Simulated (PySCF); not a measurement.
CH3BBrFO, singlet, at a GFN2-xTB geometry; CASSCF(4,5)/6-31G (PySCF).

This input is right and runs as meant.

The PySCF input:
```python
from pyscf import gto, scf, mcscf
import numpy

mol = gto.Mole()
mol.atom = '''
    B     0.665256    0.297431   -0.426732
    F     1.519140    1.304243   -0.367776
    Br   -0.660188    0.216008    0.919637
    O     0.801289   -0.563351   -1.408519
    C     0.029058   -1.710146   -1.691159
    H    -0.395368   -1.593719   -2.689166
    H     0.692634   -2.575705   -1.677461
    H    -0.773905   -1.848506   -0.961936
'''
mol.basis = '6-31g'
mol.charge = 0
mol.spin = 0
mol.verbose = 4
mol.build()

mf = scf.RHF(mol)
mf.kernel()
mc = mcscf.CASSCF(mf, 5, 4)
mc.fix_spin_(ss=0.0)
mc.kernel()
occ = numpy.linalg.eigvalsh(mc.fcisolver.make_rdm1(mc.ci, mc.ncas, mc.nelecas))[::-1]
ss = mc.fcisolver.spin_square(mc.ci, mc.ncas, mc.nelecas)[0]
print('natural occupations', occ.round(4), ' <S^2>', round(ss, 4))
```

It converges to -2810.74024 Eh.

Edit:
```diff
 mf.kernel()
-mc = mcscf.CASSCF(mf, 5, 4)
+mc = mcscf.CASSCF(mf, 70, 4)
 mc.fix_spin_(ss=0.0)
```

Task: What does the program do after this edit?

Result: The active space reaches past the basis. The run stops with an error: `AssertionError`.

Edit:
```diff
 mf.kernel()
-mc = mcscf.CASSCF(mf, 5, 4)
+mc = mcscf.CASSCF(mf, 4, 5)
 mc.fix_spin_(ss=0.0)
```

Task: Predict the outcome of the edited job.

Result: The numbers of orbitals and electrons are swapped; PySCF takes orbitals first. The run stops with an error: `AssertionError`.

Edit:
```diff
 mc.fix_spin_(ss=0.0)
+mc.max_cycle_macro = 1
 mc.kernel()
```

Task: What does the program do after this edit?

Result: max_cycle_macro is too small. The run doesn't converge: `1-step CASSCF not converged,   1 macro ( 21 JK   4 micro) steps`.
